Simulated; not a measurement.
Sn(SH)Me3 (C3H10SSn): single points at one geometry.

```yaml
crystal:
  periodic: [false, false, false]
  atoms:
    - {symbol: Sn, position_ang: [-0.030945, 0.064068, 0.244972]}
    - {symbol: S, position_ang: [-0.078944, 0.146293, 2.709230]}
    - {symbol: H, position_ang: [0.540366, -1.060707, 2.840344]}
    - {symbol: C, position_ang: [2.036649, 0.060757, -0.423426]}
    - {symbol: H, position_ang: [2.074466, 0.140744, -1.527968]}
    - {symbol: H, position_ang: [2.537289, -0.876019, -0.112295]}
    - {symbol: H, position_ang: [2.569202, 0.920387, 0.025856]}
    - {symbol: C, position_ang: [-1.064362, 1.870587, -0.361295]}
    - {symbol: H, position_ang: [-1.158453, 1.895512, -1.464896]}
    - {symbol: H, position_ang: [-0.497450, 2.760233, -0.026946]}
    - {symbol: H, position_ang: [-2.075153, 1.894799, 0.088309]}
    - {symbol: C, position_ang: [-1.077086, -1.723172, -0.412977]}
    - {symbol: H, position_ang: [-2.090662, -1.741141, 0.030462]}
    - {symbol: H, position_ang: [-0.526005, -2.627644, -0.091378]}
    - {symbol: H, position_ang: [-1.158891, -1.724716, -1.518002]}
basis:
  gaussian: {orbitals: def2-SVP, initial_orbitals: start.molden}
hamiltonian: {xc: {text: "exchange = 0.60*pbe_x + 0.40*exact_x\ncorrelation = pbe_c"}}
scf: {omitted_lower_state_checks: [starts]}
output: {orbitals: {seedname: orbitals}}
```

The file start.molden holds the orbitals of an earlier run on this structure, at another level or in another basis.

```sh
$ dft run in.yaml --threads 2 --pin off --events-out ev --progress --plain --max-ram 32768MiB --backend cpu
```

Output, abridged:

```
Functional definition: unnamed
1717 factors; their error is unknown
mean field evaluation 1: about -19929.2527 eV, gradient 2.2e1 eV
mean field evaluation 2: about -19929.4887 eV, gradient 3.4e-1 eV
mean field evaluation 4: about -19929.6992 eV, gradient 6.7e-4 eV
mean field -19929.69924955 eV, -732.4029385858 hartree, gradient 2.1e-5 eV, S^2 0.000000; 0 other end points of the search recorded, 0 dependent functions left out
reference -19929.69927645 eV, -732.4029395741 hartree; 33, 33 occupied and 103, 103 virtual orbitals, 1717 factors
Total energy: -19929.69927645 eV, -732.4029395741 hartree
Checks for a lower state left out: starts
```

Run time 3.4 s (2 threads of AMD EPYC 7R13 on a shared host).

As the first input, with `gaussian: {orbitals: def2-TZVP, initial_orbitals: start.molden}`, `hamiltonian: {xc: {name: r2SCANh}, dispersion: d4}` (abridged; 10 s):

```
Functional definition: r2SCANh
mean field -19942.63837992 eV, -732.8784428561 hartree, gradient 1.4e-5 eV, S^2 0.000000
Total energy: -19942.73529270 eV, -732.8820043354 hartree
Checks for a lower state left out: starts
```

First input, but with `gaussian: {orbitals: def2-TZVP, initial_orbitals: start.molden}`, `correlation: {method: mp2}` and without the key `hamiltonian` (abridged; 8 s):

```
Functional definition: HF
mean field -19874.99496926 eV, -730.3925933649 hartree, gradient 4.9e-6 eV, S^2 0.000000
12 core orbitals not correlated: weight in the atoms' cores, before any rotation towards them, 1.000 or more for the frozen orbitals, at most 0.000 for the correlated occupied ones
second order -27.82690297 eV of doubles, -0.00000000 eV of singles
Total energy: -19902.82187224 eV, -731.4152131875 hartree
Checks for a lower state left out: starts
```

The first input with `gaussian: {orbitals: def2-TZVP, initial_orbitals: start.molden}`, `hamiltonian: {xc: pbe, dispersion: d4}` (abridged; 3.6 s):

```
Functional definition: PBE
mean field -19934.14601814 eV, -732.5663543173 hartree, gradient 1.4e-5 eV, S^2 0.000000
Total energy: -19934.48478891 eV, -732.5788039133 hartree
Checks for a lower state left out: starts
```

The first input with `hamiltonian: {xc: {text: "exchange = 0.85*pbe_x + 0.15*exact_x\ncorrelation = pbe_c"}}` (abridged; 3.6 s):

```
Functional definition: unnamed
mean field -19927.53651628 eV, -732.3234596037 hartree, gradient 1.6e-5 eV, S^2 0.000000
Total energy: -19927.53655339 eV, -732.3234609676 hartree
Checks for a lower state left out: starts
```

The first input with `gaussian: {orbitals: STO-3G}`, `hamiltonian: {xc: hf}` (abridged; 1 s):

```
Functional definition: HF
mean field -176182.68173759 eV, -6474.5941329456 hartree, gradient 4.4e-5 eV, S^2 0.000000
Total energy: -176182.68173759 eV, -6474.5941329456 hartree
Checks for a lower state left out: starts
```

The first input with `gaussian: {orbitals: def2-TZVP, initial_orbitals: start.molden}`, `hamiltonian: {xc: lda}` (abridged; 2.8 s):

```
Functional definition: SPW92
mean field -19865.39527319 eV, -730.0398110412 hartree, gradient 1.3e-5 eV, S^2 0.000000
Total energy: -19865.39532180 eV, -730.0398128277 hartree
Checks for a lower state left out: starts
```

Geometry: PBE-D4/def2-SVP.

In the def2 sets Sn takes a core potential, while STO-3G treats all electrons; there is no spin–orbit coupling. Correlated methods freeze 12 core orbitals; core or outer-core shells of Sn are correlated, in sets that lack core-valence functions.
